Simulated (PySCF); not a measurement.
Geometries of 2 isomers of C4H5Br, from PBE0-D3(BJ)/def2-SVP geometry optimisation, gas phase (PySCF). One conformer each, no zero-point energy, no frequencies.

**Question.** Which is lower in electronic energy at this level?
A.
```xyz
10
angstrom
C     -1.166   -0.601   -0.117
C     -0.145    0.433    0.292
C      1.262    0.050    0.729
C      1.141    0.606   -0.436
Br     1.923    1.188   -1.996
H     -1.866   -0.190   -0.863
H     -1.764   -0.931    0.747
H     -0.680   -1.485   -0.556
H     -0.591    1.332    0.752
H      1.861   -0.406    1.512
```
B.
```xyz
10
angstrom
C      2.323    0.133   -0.081
C      1.078   -0.157   -0.423
C     -0.010   -1.134   -0.533
C     -0.204    0.323   -0.915
Br    -1.291    1.469    0.173
H      2.697    1.158   -0.149
H      3.004   -0.639    0.287
H     -0.007   -1.871   -1.344
H     -0.482   -1.481    0.394
H     -0.320    0.575   -1.974
```

**Answer.** B. That is `C=C1C[C@H]1Br`, 13.9 kcal/mol below the other.

| SMILES | atoms numbered as above | E (Eh) | relative (kcal/mol) | relative (kJ/mol) | dipole (D) |
| --- | --- | --- | --- | --- | --- |
| C=C1C[C@H]1Br | [CH2:1]=[C:2]1[CH2:3][C@H:4]1[Br:5] | -2728.61525 | 0.0 | 0.0 | 1.73 |
| C[C@H]1C=C1Br | [CH3:1][C@H:2]1[CH:3]=[C:4]1[Br:5] | -2728.59313 | 13.9 | 58.1 | 0.95 |

Of two timed runs behind this (PBE0-D3(BJ)/def2-SVP geometry optimisation; inputs of 10 atoms), the shorter took 30 s of wall time and the longer 51 s, on one thread (processor not recorded).
